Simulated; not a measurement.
## Energy profile

The step: CH₄F₂OSi ([CH3][Si]([OH])([F])[F]) → SiOF₂ ([O][Si]([F])[F]) + CH₄; bonds formed: C2–H4; bonds broken: Si1–C2, O3–H4 (atoms numbered as in the saddle structure below).

Si1  (-0.823, 0.151, 0.712)
C2  (0.786, -0.114, -0.579)
O3  (-1.893, -0.167, -0.349)
H4  (-0.476, -0.233, -0.846)
F5  (-0.560, 1.595, 1.282)
F6  (-0.470, -0.814, 1.906)
H7  (1.318, -0.863, 0.008)
H8  (1.239, 0.874, -0.509)
H9  (0.878, -0.428, -1.626)
(Å)

Electronic energies by CCSD(T) at an estimated basis limit (MP2 extrapolated from triple and quadruple zeta, plus CCSD(T) − MP2 in triple zeta), on PBE0-D4/def2-TZVP structures; CH$_{4}$F$_{2}$OSi, closed shell; no counterpoise correction. Program: an electronic-structure code. Basis: def2-TZVPP and def2-QZVPP. Cores are frozen in the correlated methods. Extrapolation: Hartree–Fock as exp(−7.88 √X), correlation as X^−2.97.

**Question.** Give the profile in kJ/mol, counted from the start structure. (To be estimated.)

**Answer.** Computed:
```
                                                                                                               point  kJ/mol
                                                                                                     start structure     0.0
                                                                                                              saddle   303.5
                                                                                                       end structure   231.3
separated: SiOF$_{2}$ (linked as [O][Si]([F])[F]; Si1, O3, F5, F6; singlet) + CH$_{4}$ (C2, H4, H7, H8, H9; singlet)   244.2
```

No T1 diagnostic of these runs exceeds 0.016.

For scale, one of the runs: CCSD(T)/def2-TZVPP, 222 basis functions, launched by `dft run in.yaml --threads 4 --pin off --events-out ev --progress --plain --max-ram 9574MiB`. The run took 2.1 min on 4 CPU threads of an Intel Xeon (shared host), with 3.7 GiB of host memory at its peak.
